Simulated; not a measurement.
Values are calculated unless marked as measured or tabulated.
Q: These are the eigenvalues of the occupied orbitals of an atom or ion with whole-number occupations (hartree). Code: a radial shooting solver on a logarithmic mesh with Libxc functionals. Model: Dirac Kohn-Sham, BLYP, spin-unpolarised, spherical densities, point nucleus.

1s1/2: -4489.164
2s1/2: -846.4964
2p1/2: -816.6047
2p3/2: -659.8322
3s1/2: -216.3094
3p1/2: -202.7749
3p3/2: -166.4442
3d3/2: -145.2968
3d5/2: -138.0216
4s1/2: -56.95220
4p1/2: -50.82652
4p3/2: -41.24935
4d3/2: -31.58205
4d5/2: -29.83460
4f5/2: -17.11619
4f7/2: -16.65220
5s1/2: -13.95718
5p1/2: -11.54059
5p3/2: -9.20421
5d3/2: -5.67508
5d5/2: -5.32523
6s1/2: -3.27161
6p1/2: -2.54007
6p3/2: -2.11986
5f5/2: -1.59013
5f7/2: -1.54461

Which element is it, and in what charge state? The configuration may be excited. Open shells, if any, are shared by 2j + 1.

A: Z = 94, plutonium, charge +4: Pu4+ in [Rn] 5f4. The list shows which subshells hold electrons but not how many an open one holds; the 1s level, -4489.2 hartree, gives Z - s = 94.8 by -(Z - s)^2/2, which with screening and relativity narrows Z to a few neighbours, and the depths of the outer levels then fix element, charge and occupations together.

Timing: the run behind this took 0.17 s of wall time on one thread (processor not recorded).
